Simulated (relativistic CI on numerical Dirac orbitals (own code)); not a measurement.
Slater and spin-orbit integrals, Lr62+

Computed by Dirac-Coulomb-Breit CI, separate exchange-only KLI orbitals for each configuration, model QED, unscaled Slater integrals (own radial code, finite nucleus).

Slater integrals F^k, G^k are unscaled and averaged over j, outside the closed core [Ar] 3d10; ζ comes from projecting the Hamiltonian with its Breit term on Σ l·s of the shell.

- 4s2 4p6 4d5: F^2(4d,4d) = 376270, F^4(4d,4d) = 256320, ζ(4d) = 332110 cm⁻¹; <r>(4d) = 0.2637, <r^2>(4d) = 0.07973 (bohr units).
- 4s2 4p6 4d4 4f: F^2(4d,4d) = 376080, F^4(4d,4d) = 256190, ζ(4d) = 331810, F^2(4d,4f) = 381300, F^4(4d,4f) = 246600, G^1(4d,4f) = 363670, G^3(4d,4f) = 258750, G^5(4d,4f) = 192590, ζ(4f) = 73015 cm⁻¹; <r>(4d) = 0.2639, <r^2>(4d) = 0.07983, <r>(4f) = 0.2409, <r^2>(4f) = 0.06539 (bohr units).
- 4s2 4p5 4d6: ζ(4p) = 2.9401e+06, F^2(4d,4d) = 376220, F^4(4d,4d) = 256280, F^2(4p,4d) = 375470, G^1(4p,4d) = 459770, G^3(4p,4d) = 294840, ζ(4d) = 331430 cm⁻¹; <r>(4p) = 0.2623, <r^2>(4p) = 0.0784, <r>(4d) = 0.2637, <r^2>(4d) = 0.07975 (bohr units).

(1) Give the Racah parameters of the d shell in 4s2 4p6 4d5.

Averages of the first 9 configurations, taken without configuration mixing, which lowers the lowest level and can move excited configurations by several eV; other configurations of the list can lie among them:

```tsv
Configuration	Parity	States	Average energy above the lowest level (eV)
4s2 4p6 4d5	even	252	209.2
4s2 4p6 4d4 4f	odd	2940	601.4
4s2 4p5 4d6	odd	1260	749.3
4s 4p6 4d5 4f	odd	7056	1710.6
4p6 4d7	even	120	2442.5
4p5 4d8	odd	270	2977.9
4s2 4p6 4d3 5s2	even	120	2575.0
4s2 4p6 4d2 4f 5s2	odd	630	2965.1
4s 4p6 4d3 4f 5s2	odd	3360	4076.7
```

## Answers

(1) B = F²/49 − 5F⁴/441 = 4773 cm⁻¹ and C = 35F⁴/441 = 20343 cm⁻¹.

Timing: the calculation behind this took 1.4 s of wall time on one thread of AMD EPYC 7R43 (Zen 3). The host was shared, so the time is rough.
